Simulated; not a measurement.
All-electron atom: the francium ion Fr2+ in [Hg] 6p5 (the NIST ground configuration).

Calculated with a radial shooting solver on a logarithmic mesh with Libxc functionals: Dirac Kohn-Sham, HCTH/407, spin-unpolarised, spherical densities, finite nucleus; open shells are shared between the two j in proportion to 2j + 1; Fermi nuclear charge, rms radius 5.6951 fm.

Energy parts (hartree):
part                       energy
total                 -24330.4841
kinetic                28958.1656
electron-nucleus      -62027.0500
Hartree                 9184.2394
exchange-correlation    -445.8392

Orbitals (lengths in bohr, moments of r in powers of bohr; r(max) is where P^2 peaks):
| orbital | occ. | eigenvalue (hartree) | r(max) | <1/r> | small-component weight |
|---|---|---|---|---|---|
| 1s1/2 | 2 | -3715.148 | 0.008958 | 111.2 | 1.12e-01 |
| 2s1/2 | 2 | -680.0388 | 0.05279 | 27.81 | 2.61e-02 |
| 2p1/2 | 2 | -655.1838 | 0.03815 | 27.79 | 2.62e-02 |
| 2p3/2 | 4 | -548.3091 | 0.04646 | 21.37 | 2.26e-02 |
| 3s1/2 | 2 | -168.2976 | 0.1486 | 10.17 | 8.87e-03 |
| 3p1/2 | 2 | -156.8920 | 0.1379 | 10.09 | 8.83e-03 |
| 3p3/2 | 4 | -132.6271 | 0.1546 | 8.401 | 7.78e-03 |
| 3d3/2 | 4 | -113.9945 | 0.1194 | 8.306 | 7.68e-03 |
| 3d5/2 | 6 | -108.9278 | 0.1238 | 7.946 | 7.41e-03 |
| 4s1/2 | 2 | -41.21537 | 0.3321 | 4.348 | 3.14e-03 |
| 4p1/2 | 2 | -36.14373 | 0.3286 | 4.242 | 3.05e-03 |
| 4p3/2 | 4 | -29.99301 | 0.3616 | 3.658 | 2.64e-03 |
| 4d3/2 | 4 | -21.75220 | 0.3505 | 3.472 | 2.44e-03 |
| 4d5/2 | 6 | -20.60502 | 0.3603 | 3.346 | 2.34e-03 |
| 4f5/2 | 6 | -9.81047 | 0.3114 | 3.051 | 1.99e-03 |
| 4f7/2 | 8 | -9.52828 | 0.3158 | 3.003 | 1.95e-03 |
| 5s1/2 | 2 | -8.75602 | 0.7045 | 1.878 | 9.37e-04 |
| 5p1/2 | 2 | -6.88530 | 0.7302 | 1.764 | 8.48e-04 |
| 5p3/2 | 4 | -5.56081 | 0.8032 | 1.550 | 7.15e-04 |
| 5d3/2 | 4 | -2.84724 | 0.8903 | 1.308 | 5.30e-04 |
| 5d5/2 | 6 | -2.66185 | 0.9161 | 1.262 | 5.01e-04 |
| 6s1/2 | 2 | -1.61774 | 1.569 | 0.7575 | 2.01e-04 |
| 6p1/2 | 1.66667 | -1.13223 | 1.748 | 0.6579 | 1.54e-04 |
| 6p3/2 | 3.33333 | -0.94321 | 1.954 | 0.5778 | 1.23e-04 |
| 7s1/2 | 0 | -0.45354 | 3.802 | 0.3136 | 4.11e-05 |
| 5f5/2 | 0 | -0.26754 | 1.662 | 0.5145 | 9.36e-05 |
| 5f7/2 | 0 | -0.26092 | 1.734 | 0.4963 | 8.71e-05 |

The highest occupied level is 6p3/2 at -25.666 eV. For comparison, the ionisation energy in NIST's Atomic Spectra Database is 34 eV (semi-empirical). In exact Kohn-Sham theory the highest level is minus the ionisation energy, but local and semilocal functionals leave it too shallow, through self-interaction and a potential that decays too fast; potentials with the right tail come closer. The electron density at the nucleus is 4.083e+06 e/bohr^3. Summed over all electrons, <r^2> = 56.54 bohr^2, which gives a Langevin (diamagnetic) susceptibility term of -44.8 x 10^-6 cm^3/mol.

Beside tabulated values, note that spin-unpolarised runs miss the spin-polarisation part of the exchange energy of open shells.

Run time: the calculation behind this needed 0.2 s on one thread (processor not recorded).
